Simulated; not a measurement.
The numbers below are computed, except where a source is named.
Dispersion coefficients C6 (hartree bohr^6) between ground-configuration atoms and ions, from the Casimir-Polder integral (3/pi) of alpha_A(iw) alpha_B(iw). Level of theory: scalar-relativistic Kohn-Sham, LB94 model potential, spin-polarised, spherical densities, finite nucleus; open shells are filled with parallel spins first (spin-orbit coupling, left out, can overturn this in heavy ions); Fermi nuclear charge, rms radius of each element as measured or else 0.836 A^(1/3) + 0.57 fm (a radial shooting solver on a logarithmic mesh with Libxc functionals). Response by self-consistent Sternheimer equations with the Hartree and adiabatic LDA kernel, the relativistic mass of each level held fixed and spin-orbit coupling left out. For heavy and open-shell atoms this level of theory can miss by tens of per cent.

\begin{tabular}{lrrrrrrrr}
C6 & In2+ & Fm & F & Kr3+ & F+ & Tl+ & He+ & Tm3+ \\ \hline
In2+ & 53.93 &  &  &  &  &  &  &  \\
Fm & 209.4 & 982.0 &  &  &  &  &  &  \\
F & 21.99 & 78.91 & 9.256 &  &  &  &  &  \\
Kr3+ & 33.33 & 120.1 & 14.01 & 21.25 &  &  &  &  \\
F+ & 12.77 & 43.48 & 5.463 & 8.238 & 3.289 &  &  &  \\
Tl+ & 85.12 & 329.1 & 34.80 & 52.82 & 20.13 & 134.7 &  &  \\
He+ & 2.339 & 7.768 & 1.009 & 1.519 & 0.6120 & 3.683 & 0.1143 &  \\
Tm3+ & 33.96 & 114.2 & 14.55 & 21.93 & 8.817 & 53.42 & 1.643 & 23.74 \\
\end{tabular}

Static polarisabilities (bohr^3): In2+ ([Kr] 4d10 5s1) 11.32, Fm ([Rn] 5f12 7s2) 79.57, F ([He] 2s2 2p5) 3.543, Kr3+ ([Ar] 3d10 4s2 4p3) 5.375, F+ ([He] 2s2 2p4) 1.792, Tl+ ([Hg]) 17.16, He+ (1s1) 0.3057, Tm3+ ([Xe] 4f12) 4.640. The combination rule 2 Ca Cb / ((alpha_b/alpha_a) Ca + (alpha_a/alpha_b) Cb) gives 3.492 for Tl+-He+, against 3.683 from the integral.

Timing: 8 timed runs behind this took 0.08 to 2.8 s of wall time each (median 1 s), on one thread (processor not recorded).
